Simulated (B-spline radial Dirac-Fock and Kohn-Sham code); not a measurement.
## Scattering functions of No⁷⁶⁺

System: No⁷⁶⁺, 1s2 2s2 2p6 3s2 3p6 3d8.

Calculated with a radial finite-basis atomic code, using configuration-average Dirac-Fock orbitals. f₀ is the Fourier transform of the spherical electron density, S the Waller-Hartree incoherent function, and s = sin θ/λ.

```tsv
s (Å⁻¹)	f₀	S
0	26.000	0.000
0.03	25.998	0.002
0.04	25.997	0.003
0.05	25.995	0.005
0.07	25.989	0.009
0.09	25.983	0.015
0.12	25.969	0.027
0.15	25.952	0.043
0.2	25.914	0.076
0.25	25.866	0.119
0.33	25.767	0.206
0.42	25.623	0.332
0.54	25.381	0.544
0.7	24.972	0.901
0.91	24.295	1.485
1.17	23.265	2.359
1.51	21.666	3.686
1.95	19.332	5.563
2.52	16.201	7.997
3.25	12.577	10.792
4.2	9.111	13.707
5.42	6.640	16.469
7	5.214	18.964
```

f₀ starts at the number of electrons, 26, and has fallen to half at s ≈ 3.16 Å⁻¹. The sum of ⟨r²⟩ over the electrons is 0.2927 bohr².
